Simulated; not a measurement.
Isolated molecules relaxed with PBE0-D4/def2-TZVP; ΔE leaves out vibrations. CBS: MP2 limit from def2 TZ/QZ plus the TZ coupled-cluster correction, frozen cores. This one scheme is used for every species. DFT in def2-TZVPP. def2 core potentials past Kr. For Sb outer-core shells are correlated without core-valence functions, which leaves a few kJ/mol of doubt a bond. Each species was taken in one conformer, which may not be the lowest.

Consider the formal exchange of groups at a C–N bond: `NC[O][SbH2]` + SiH₄ → `[SiH3]C[O][SbH2]` + NH₃.

`NC[O][SbH2]`:

```xyz
10

N     0.344   -1.043   -0.647
C     1.056    0.094   -0.105
O     0.211    0.841    0.711
Sb   -1.627    1.018   -0.047
H     0.289   -1.812    0.007
H     0.731   -1.374   -1.520
H     1.425    0.680   -0.960
H     1.919   -0.184    0.514
H    -2.007    2.077    1.252
H    -2.341   -0.297    0.795
```

SiH₄:

Cartesian coordinates in Å:
```
Si 0.000 0.000 0.000
H 1.073 0.837 0.594
H -0.591 0.707 -1.164
H -1.054 -0.247 1.016
H 0.572 -1.296 -0.445
```

`[SiH3]C[O][SbH2]`:

Z-matrix (Å, degrees):
```
Si
C 1 1.892
H 1 1.485 2 110.5
H 1 1.489 2 111.0 3 121.8
H 1 1.491 2 108.3 3 -118.9
O 2 1.419 1 111.1 3 60.0
H 2 1.101 1 109.9 3 -174.9
H 2 1.096 1 109.9 3 -58.8
Sb 6 1.977 2 118.2 1 84.6
H 9 1.710 6 92.0 2 156.9
H 9 1.717 6 96.0 2 -112.3
```

NH₃:

Z-matrix (Å, degrees):
```
N
H 1 1.013
H 1 1.013 2 107.1
H 1 1.013 2 107.1 3 -114.5
```

```
           species  BLYP-D4 energy (Eh)
     `NC[O][SbH2]`           -411.91492
              SiH₄           -291.87864
`[SiH3]C[O][SbH2]`           -647.23634
               NH₃            -56.56219
```

Problem. Work out ΔE.

Solution. ΔE = (-647.23634) + (-56.56219) − (-411.91492) − (-291.87864) = -0.00497 Eh = -3.1 kcal/mol. CCSD(T)/CBS gives -3.7 kcal/mol.

Largest T1 diagnostic among the species: 0.014.

The D4 term adds −0.8 kcal/mol with B3LYP and −0.5 kcal/mol with PBE0; it sums over pairs of atoms, weighted by their polarisabilities, and B3LYP, whose exchange is more repulsive, gets the larger term. At CCSD(T), def2-SVP lies +6.5 kcal/mol from the extrapolated value and def2-TZVPP +1.2 kcal/mol. In def2-TZVPP, CCSD(T) changes the Hartree–Fock value by −2.1 kcal/mol (the triples alone add −0.1 kcal/mol) and MP2 changes it by −2.6 kcal/mol.

B3LYP here is the variant with VWN-RPA as its local correlation; programs differ in this.

Wall times of runs on species here (4 to 11 atoms): BLYP-D4/def2-TZVPP single point (4 runs), 0.46 to 1.8 s each; PBE0-D4/def2-TZVPP single point (4 runs), 0.45 to 3.5 s each; CCSD(T)/def2-SVP single point (4 runs), 0.15 to 6 s each; PBE0-D4/def2-TZVP relaxation (4 runs), 2 s to 2.2 min each; PBE0-D4/def2-TZVP vibrational analysis (4 runs), 7.5 s to 2.3 min each; CCSD(T)/def2-TZVPP single point (4 runs), 1 s to 4.1 min each. They ran on 2 to 4 threads of AMD EPYC 7R13 or Arm Neoverse V1 (where recorded). Some hosts were shared, so the times are rough. The program was a development build.
